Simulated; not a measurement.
Results of a calculation; reference values are marked as such.
The promethium ion Pm2+, 59 electrons, occupied as [Xe] 4f5 (the NIST ground configuration).

Code: a radial shooting solver on a logarithmic mesh with Libxc functionals. Model: Dirac Kohn-Sham, PBE, spin-unpolarised, spherical densities, finite nucleus; open shells fill j = l - 1/2 first; Fermi nuclear charge, rms radius 4.962 fm.

Energy parts (hartree):
part                       energy
total                 -10025.9637
kinetic                10840.1553
electron-nucleus      -24502.2952
Hartree                 3865.5829
exchange-correlation    -229.4068

Orbitals (lengths in bohr, moments of r in powers of bohr):
orbital,occ.,eigenvalue (hartree),<r^4>,<r^2>,<r>,<1/r>,small-component weight
1s1/2,2,-1653.253,1.418e-06,0.0007317,0.02318,67.42,5.13e-02
2s1/2,2,-269.0693,0.0002288,0.01150,0.09846,15.99,1.12e-02
2p1/2,2,-254.8395,0.0001427,0.008390,0.08245,15.97,1.13e-02
2p3/2,4,-234.2514,0.0001825,0.009637,0.08896,14.30,1.05e-02
3s1/2,2,-59.03501,0.009086,0.07745,0.2601,5.804,3.50e-03
3p1/2,2,-52.93174,0.008353,0.07255,0.2498,5.718,3.45e-03
3p3/2,4,-48.79179,0.01005,0.07982,0.2624,5.297,3.24e-03
3d3/2,4,-38.18200,0.007465,0.06448,0.2339,5.169,3.12e-03
3d5/2,6,-37.28480,0.007906,0.06652,0.2378,5.063,3.06e-03
4s1/2,2,-12.11389,0.2296,0.3971,0.5930,2.414,1.10e-03
4p1/2,2,-9.79185,0.2657,0.4211,0.6083,2.308,1.02e-03
4p3/2,4,-8.88920,0.3191,0.4614,0.6369,2.167,9.53e-04
4d3/2,4,-5.07041,0.4797,0.5415,0.6829,1.946,7.96e-04
4d5/2,6,-4.91008,0.5093,0.5578,0.6931,1.911,7.77e-04
4f5/2,5,-0.56161,6.430,1.441,1.031,1.317,4.06e-04
4f7/2,0,-0.54427,6.981,1.494,1.048,1.300,3.98e-04
5s1/2,2,-2.01757,8.048,2.332,1.440,0.9224,2.30e-04
5p1/2,2,-1.39706,13.62,2.975,1.620,0.8107,1.81e-04
5p3/2,4,-1.27591,16.89,3.310,1.709,0.7618,1.63e-04
5d3/2,0,-0.50472,98.40,7.572,2.551,0.5023,7.21e-05
5d5/2,0,-0.49498,105.0,7.832,2.595,0.4928,6.96e-05
6s1/2,0,-0.49867,304.0,14.55,3.613,0.3513,4.11e-05

The highest occupied level is 4f5/2 at -15.282 eV. The density falls to 0.001 e/bohr^3 at r = 3.57 bohr. The electron density at the nucleus is 4.927e+05 e/bohr^3. Summed over all electrons, <r^2> = 41.41 bohr^2, which gives a Langevin (diamagnetic) susceptibility term of -32.8 x 10^-6 cm^3/mol.

The calculation behind this took 0.2 s on one thread of Arm Neoverse N1. The host was shared, so the time is rough.
